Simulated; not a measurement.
# Nudged elastic band run: BrH$_{5}$Sn

input.yaml

```yaml
crystal:
  periodic: [false, false, false]
  atoms:
    - { symbol: Sn, position_ang: [0.471124, 0.0, -0.293516] }
    - { symbol: H, position_ang: [0.372764, 0.0, 1.414416] }
    - { symbol: H, position_ang: [2.117961, 0.0, -0.753714] }
    - { symbol: H, position_ang: [-0.291349, 1.397942, -0.909958] }
    - { symbol: H, position_ang: [-0.291349, -1.397942, -0.909958] }
    - { symbol: Br, position_ang: [-3.580671, 0.0, 1.950037] }
    - { symbol: H, position_ang: [-2.550179, 0.0, 2.910791] }
basis:
  gaussian: { orbitals: def2-SVP }
hamiltonian:
  xc: hf
neb:
  order_check: false
  images: 7
  f_tol: 0.05
  max_iterations: 60
  optimiser: fire
  climbing: immediate
  final_atoms:
    - { symbol: Sn, position_ang: [-0.34965746, 1.305e-05, -0.95195326] }
    - { symbol: H, position_ang: [-0.27861295, -4.774e-05, 4.0796137] }
    - { symbol: H, position_ang: [0.88891529, 3.837e-05, 0.2130512] }
    - { symbol: H, position_ang: [-0.34823463, 1.4121548, -1.89873501] }
    - { symbol: H, position_ang: [-0.34823472, -1.4121712, -1.89867256] }
    - { symbol: Br, position_ang: [-2.51910735, 4.057e-05, 0.32332483] }
    - { symbol: H, position_ang: [-0.79676717, -2.785e-05, 3.54146909] }
  initial_path:
    images:
      - { positions_ang: [[0.471124, 0.0, -0.293516], [0.372764, 0.0, 1.414416], [2.117961, 0.0, -0.753714], [-0.291349, 1.397942, -0.909958], [-0.291349, -1.397942, -0.909958], [-3.580671, 0.0, 1.950037], [-2.550179, 0.0, 2.910791]] }
      - { positions_ang: [[0.3571811, 0.0, -0.21577333], [0.26663899, 0.0, 1.58740641], [2.00694711, 0.0, -0.69252987], [-0.41479343, 1.4034065, -0.82945661], [-0.41479343, -1.4034065, -0.82945661], [-3.37427494, 0.0, 1.67258984], [-2.1786044, 0.0, 2.71531817]] }
      - { positions_ang: [[0.24323819, 0.0, -0.13803065], [0.16051398, 0.0, 1.76039683], [1.89593321, 0.0, -0.63134574], [-0.53823786, 1.408871, -0.74895523], [-0.53823786, -1.408871, -0.74895523], [-3.16787888, 0.0, 1.39514268], [-1.80702979, 0.0, 2.51984535]] }
      - { positions_ang: [[0.12929529, 0.0, -0.06028798], [0.05438897, 0.0, 1.93338724], [1.78491932, 0.0, -0.57016162], [-0.66168229, 1.4143355, -0.66845384], [-0.66168229, -1.4143355, -0.66845384], [-2.96148281, 0.0, 1.11769552], [-1.43545519, 0.0, 2.32437252]] }
      - { positions_ang: [[0.01535239, 0.0, 0.01745469], [-0.05173605, 0.0, 2.10637765], [1.67390542, 0.0, -0.50897749], [-0.78512671, 1.4198, -0.58795245], [-0.78512671, -1.4198, -0.58795245], [-2.75508675, 0.0, 0.84024835], [-1.06388058, 0.0, 2.12889969]] }
      - { positions_ang: [[-0.07590007, 3.26e-06, -0.22489729], [-0.10845527, -1.194e-05, 2.59968667], [1.47765789, 9.59e-06, -0.32847032], [-0.67590369, 1.4178887, -0.91564809], [-0.67590372, -1.4178928, -0.91563248], [-2.6960919, 1.014e-05, 0.71101747], [-0.99710223, -6.96e-06, 2.48204204]] }
      - { positions_ang: [[-0.16715253, 6.52e-06, -0.46724928], [-0.1651745, -2.387e-05, 3.09299568], [1.28141035, 1.918e-05, -0.14796315], [-0.56668067, 1.4159774, -1.24334373], [-0.56668072, -1.4159856, -1.24331251], [-2.63709705, 2.029e-05, 0.58178659], [-0.93032388, -1.392e-05, 2.83518439]] }
      - { positions_ang: [[-0.258405, 9.78e-06, -0.70960127], [-0.22189373, -3.581e-05, 3.58630469], [1.08516282, 2.877e-05, 0.03254402], [-0.45745765, 1.4140661, -1.57103937], [-0.45745772, -1.4140784, -1.57099253], [-2.5781022, 3.043e-05, 0.45255571], [-0.86354553, -2.089e-05, 3.18832674]] }
      - { positions_ang: [[-0.34965746, 1.305e-05, -0.95195326], [-0.27861295, -4.774e-05, 4.0796137], [0.88891529, 3.837e-05, 0.2130512], [-0.34823463, 1.4121548, -1.89873501], [-0.34823472, -1.4121712, -1.89867256], [-2.51910735, 4.057e-05, 0.32332483], [-0.79676717, -2.785e-05, 3.54146909]] }
```

Run as:

```bash
$ dft run input.yaml --threads 1 --pin off --max-ram 2048MiB --backend cpu --events-out ev --progress --plain --runs-dir out
```

Output, in part (warnings, iteration lines, the closing report on the highest movable image, with atoms numbered from 0):

```
NEB end point (image 0): max|allowed force component| = 2.561e-2 eV/Å (the criterion of neb.relax_end_points is 1.000e-2)
NEB end point (image 8): max|allowed force component| = 1.118e-2 eV/Å (the criterion of neb.relax_end_points is 1.000e-2)
NEB iter   1: max|band force component| = 6.229e0 eV/Å  barrier→ = 2.9969 eV  barrier← = 3.7305 eV  CI = image 4  Δτ_max = 0.0915 Å  (295 SCF iters)
NEB iter   2: max|band force component| = 3.404e0 eV/Å  barrier→ = 2.7516 eV  barrier← = 3.4853 eV  CI = image 4  Δτ_max = 0.1195 Å  (218 SCF iters)
NEB iter   3: max|band force component| = 4.704e0 eV/Å  barrier→ = 2.4164 eV  barrier← = 3.1501 eV  CI = image 4  Δτ_max = 0.0172 Å  (211 SCF iters)
NEB iter   4: max|band force component| = 2.804e0 eV/Å  barrier→ = 2.3957 eV  barrier← = 3.1294 eV  CI = image 4  Δτ_max = 0.0269 Å  (202 SCF iters)
NEB iter   5: max|band force component| = 2.283e0 eV/Å  barrier→ = 2.3562 eV  barrier← = 3.0898 eV  CI = image 4  Δτ_max = 0.0280 Å  (214 SCF iters)
NEB iter   6: max|band force component| = 1.885e0 eV/Å  barrier→ = 2.3008 eV  barrier← = 3.0344 eV  CI = image 4  Δτ_max = 0.0068 Å  (223 SCF iters)
NEB iter   7: max|band force component| = 1.793e0 eV/Å  barrier→ = 2.2857 eV  barrier← = 3.0193 eV  CI = image 4  Δτ_max = 0.0133 Å  (168 SCF iters)
NEB iter   8: max|band force component| = 1.611e0 eV/Å  barrier→ = 2.2570 eV  barrier← = 2.9907 eV  CI = image 4  Δτ_max = 0.0191 Å  (196 SCF iters)
NEB iter   9: max|band force component| = 1.344e0 eV/Å  barrier→ = 2.2176 eV  barrier← = 2.9513 eV  CI = image 4  Δτ_max = 0.0239 Å  (201 SCF iters)
NEB iter  10: max|band force component| = 1.033e0 eV/Å  barrier→ = 2.1712 eV  barrier← = 2.9048 eV  CI = image 4  Δτ_max = 0.0269 Å  (202 SCF iters)
NEB iter  11: max|band force component| = 1.223e0 eV/Å  barrier→ = 2.1218 eV  barrier← = 2.8555 eV  CI = image 4  Δτ_max = 0.0279 Å  (201 SCF iters)
NEB iter  12: max|band force component| = 9.106e-1 eV/Å  barrier→ = 2.0730 eV  barrier← = 2.8066 eV  CI = image 4  Δτ_max = 0.0299 Å  (199 SCF iters)
NEB iter  13: max|band force component| = 1.174e0 eV/Å  barrier→ = 2.0216 eV  barrier← = 2.7552 eV  CI = image 4  Δτ_max = 0.0316 Å  (208 SCF iters)
NEB iter  14: max|band force component| = 1.220e0 eV/Å  barrier→ = 1.9696 eV  barrier← = 2.7033 eV  CI = image 4  Δτ_max = 0.0367 Å  (208 SCF iters)
NEB iter  15: max|band force component| = 9.709e-1 eV/Å  barrier→ = 1.9214 eV  barrier← = 2.6551 eV  CI = image 4  Δτ_max = 0.0068 Å  (206 SCF iters)
NEB iter  16: max|band force component| = 8.355e-1 eV/Å  barrier→ = 1.9176 eV  barrier← = 2.6512 eV  CI = image 4  Δτ_max = 0.0122 Å  (161 SCF iters)
NEB iter  17: max|band force component| = 6.132e-1 eV/Å  barrier→ = 1.9105 eV  barrier← = 2.6442 eV  CI = image 4  Δτ_max = 0.0165 Å  (178 SCF iters)
NEB iter  18: max|band force component| = 8.044e-1 eV/Å  barrier→ = 1.9014 eV  barrier← = 2.6350 eV  CI = image 4  Δτ_max = 0.0184 Å  (179 SCF iters)
NEB iter  19: max|band force component| = 8.133e-1 eV/Å  barrier→ = 1.8910 eV  barrier← = 2.6247 eV  CI = image 4  Δτ_max = 0.0191 Å  (180 SCF iters)
NEB iter  20: max|band force component| = 4.913e-1 eV/Å  barrier→ = 1.8801 eV  barrier← = 2.6137 eV  CI = image 4  Δτ_max = 0.0229 Å  (186 SCF iters)
NEB iter  21: max|band force component| = 5.056e-1 eV/Å  barrier→ = 1.8688 eV  barrier← = 2.6025 eV  CI = image 4  Δτ_max = 0.0038 Å  (187 SCF iters)
NEB iter  22: max|band force component| = 4.646e-1 eV/Å  barrier→ = 1.8673 eV  barrier← = 2.6009 eV  CI = image 4  Δτ_max = 0.0070 Å  (156 SCF iters)
NEB iter  23: max|band force component| = 4.632e-1 eV/Å  barrier→ = 1.8644 eV  barrier← = 2.5980 eV  CI = image 4  Δτ_max = 0.0104 Å  (162 SCF iters)
NEB iter  24: max|band force component| = 4.571e-1 eV/Å  barrier→ = 1.8604 eV  barrier← = 2.5940 eV  CI = image 4  Δτ_max = 0.0137 Å  (173 SCF iters)
NEB iter  25: max|band force component| = 4.421e-1 eV/Å  barrier→ = 1.8556 eV  barrier← = 2.5892 eV  CI = image 4  Δτ_max = 0.0167 Å  (173 SCF iters)
NEB iter  26: max|band force component| = 4.221e-1 eV/Å  barrier→ = 1.8499 eV  barrier← = 2.5835 eV  CI = image 4  Δτ_max = 0.0193 Å  (175 SCF iters)
NEB iter  27: max|band force component| = 4.104e-1 eV/Å  barrier→ = 1.8434 eV  barrier← = 2.5770 eV  CI = image 4  Δτ_max = 0.0242 Å  (176 SCF iters)
NEB iter  28: max|band force component| = 3.876e-1 eV/Å  barrier→ = 1.8351 eV  barrier← = 2.5687 eV  CI = image 4  Δτ_max = 0.0307 Å  (184 SCF iters)
NEB iter  29: max|band force component| = 3.555e-1 eV/Å  barrier→ = 1.8246 eV  barrier← = 2.5583 eV  CI = image 4  Δτ_max = 0.0388 Å  (195 SCF iters)
NEB iter  30: max|band force component| = 3.203e-1 eV/Å  barrier→ = 1.8115 eV  barrier← = 2.5451 eV  CI = image 4  Δτ_max = 0.0484 Å  (197 SCF iters)
NEB iter  31: max|band force component| = 2.897e-1 eV/Å  barrier→ = 1.7947 eV  barrier← = 2.5283 eV  CI = image 4  Δτ_max = 0.0594 Å  (199 SCF iters)
NEB iter  32: max|band force component| = 2.702e-1 eV/Å  barrier→ = 1.7738 eV  barrier← = 2.5074 eV  CI = image 4  Δτ_max = 0.0707 Å  (204 SCF iters)
NEB iter  33: max|band force component| = 2.992e-1 eV/Å  barrier→ = 1.7517 eV  barrier← = 2.4854 eV  CI = image 4  Δτ_max = 0.0063 Å  (204 SCF iters)
NEB iter  34: max|band force component| = 2.845e-1 eV/Å  barrier→ = 1.7521 eV  barrier← = 2.4858 eV  CI = image 4  Δτ_max = 0.0122 Å  (156 SCF iters)
NEB iter  35: max|band force component| = 2.539e-1 eV/Å  barrier→ = 1.7534 eV  barrier← = 2.4870 eV  CI = image 4  Δτ_max = 0.0175 Å  (166 SCF iters)
NEB iter  36: max|band force component| = 2.050e-1 eV/Å  barrier→ = 1.7556 eV  barrier← = 2.4893 eV  CI = image 4  Δτ_max = 0.0214 Å  (176 SCF iters)
NEB iter  37: max|band force component| = 1.637e-1 eV/Å  barrier→ = 1.7579 eV  barrier← = 2.4915 eV  CI = image 4  Δτ_max = 0.0242 Å  (176 SCF iters)
NEB iter  38: max|band force component| = 1.714e-1 eV/Å  barrier→ = 1.7579 eV  barrier← = 2.4915 eV  CI = image 4  Δτ_max = 0.0278 Å  (186 SCF iters)
NEB iter  39: max|band force component| = 2.043e-1 eV/Å  barrier→ = 1.7538 eV  barrier← = 2.4874 eV  CI = image 4  Δτ_max = 0.0045 Å  (188 SCF iters)
NEB iter  40: max|band force component| = 1.793e-1 eV/Å  barrier→ = 1.7529 eV  barrier← = 2.4865 eV  CI = image 4  Δτ_max = 0.0085 Å  (154 SCF iters)
NEB iter  41: max|band force component| = 1.428e-1 eV/Å  barrier→ = 1.7516 eV  barrier← = 2.4852 eV  CI = image 4  Δτ_max = 0.0115 Å  (163 SCF iters)
NEB iter  42: max|band force component| = 1.181e-1 eV/Å  barrier→ = 1.7506 eV  barrier← = 2.4843 eV  CI = image 4  Δτ_max = 0.0130 Å  (167 SCF iters)
NEB iter  43: max|band force component| = 8.582e-2 eV/Å  barrier→ = 1.7507 eV  barrier← = 2.4843 eV  CI = image 4  Δτ_max = 0.0148 Å  (173 SCF iters)
NEB iter  44: max|band force component| = 8.826e-2 eV/Å  barrier→ = 1.7516 eV  barrier← = 2.4852 eV  CI = image 4  Δτ_max = 0.0021 Å  (175 SCF iters)
NEB iter  45: max|band force component| = 8.200e-2 eV/Å  barrier→ = 1.7515 eV  barrier← = 2.4851 eV  CI = image 4  Δτ_max = 0.0039 Å  (147 SCF iters)
NEB iter  46: max|band force component| = 6.958e-2 eV/Å  barrier→ = 1.7513 eV  barrier← = 2.4849 eV  CI = image 4  Δτ_max = 0.0053 Å  (156 SCF iters)
NEB iter  47: max|band force component| = 5.928e-2 eV/Å  barrier→ = 1.7509 eV  barrier← = 2.4846 eV  CI = image 4  Δτ_max = 0.0061 Å  (164 SCF iters)
NEB iter  48: max|band force component| = 5.894e-2 eV/Å  barrier→ = 1.7505 eV  barrier← = 2.4842 eV  CI = image 4  Δτ_max = 0.0013 Å  (165 SCF iters)
NEB iter  49: max|band force component| = 5.823e-2 eV/Å  barrier→ = 1.7505 eV  barrier← = 2.4842 eV  CI = image 4  Δτ_max = 0.0027 Å  (142 SCF iters)
NEB iter  50: max|band force component| = 5.674e-2 eV/Å  barrier→ = 1.7504 eV  barrier← = 2.4841 eV  CI = image 4  Δτ_max = 0.0040 Å  (144 SCF iters)
NEB iter  51: max|band force component| = 5.454e-2 eV/Å  barrier→ = 1.7504 eV  barrier← = 2.4840 eV  CI = image 4  Δτ_max = 0.0052 Å  (151 SCF iters)
NEB iter  52: max|band force component| = 5.184e-2 eV/Å  barrier→ = 1.7503 eV  barrier← = 2.4840 eV  CI = image 4  Δτ_max = 0.0065 Å  (156 SCF iters)
NEB iter  53: max|band force component| = 4.891e-2 eV/Å  barrier→ = 1.7503 eV  barrier← = 2.4839 eV  CI = image 4  Δτ_max = 0.0000 Å  (392 SCF iters)
Total energy: -75872.27463190 eV, -2788.2546646474 hartree
Atom 0 at    -0.091216     0.000000    -0.148261 Å, force     0.008274    -0.000000     0.003287 eV/Å
Atom 1 at    -0.115611     0.000001     1.819442 Å, force     0.002126     0.000000    -0.010283 eV/Å
Atom 2 at     1.618634    -0.000001    -0.023528 Å, force     0.010375    -0.000000     0.006587 eV/Å
Atom 3 at    -0.651698     1.480775    -0.715577 Å, force     0.000664    -0.005462    -0.008815 eV/Å
Atom 4 at    -0.651700    -1.480774    -0.715580 Å, force     0.000664     0.005462    -0.008815 eV/Å
Atom 5 at    -2.863383    -0.000002     1.374981 Å, force    -0.014466    -0.000000     0.020025 eV/Å
Atom 6 at    -0.996725     0.000000     1.816620 Å, force    -0.007637     0.000000    -0.001986 eV/Å
Dipole moment:     1.208876    -0.000000    -0.568545 e Å
```

It converged. Neighbouring images differ by up to 1.3 eV, so the band resolves the path poorly. Another band between the same ends (7 images) ends at a top of the same energy, where a vibrational analysis finds 1 clearly imaginary mode. The orbitals stay closed-shell, which can raise the energy where a bond breaks towards radicals; this wasn't checked here.

Final band (atoms are numbered from 1 in the order of the input):

```csv
image,path coordinate (Å),energy (kcal/mol),Sn1–H2 (Å),Br6–H7 (Å),Sn1–Br6 (Å)
0,0.00,0.0,1.71,1.41,4.63
1,0.67,0.4,1.71,1.41,4.19
2,1.35,2.4,1.72,1.41,3.88
3,2.03,12.9,1.74,1.45,3.44
4,2.71,40.4,1.97,1.92,3.16
5,3.69,11.3,2.50,2.34,2.66
6,4.66,-11.0,3.21,2.71,2.53
7,5.64,-16.2,4.13,3.02,2.52
8,6.62,-16.9,5.03,3.65,2.52
```

Run time: 12 min on 1 thread of Arm Neoverse V1, on a shared host, peak memory 0.19 GiB.
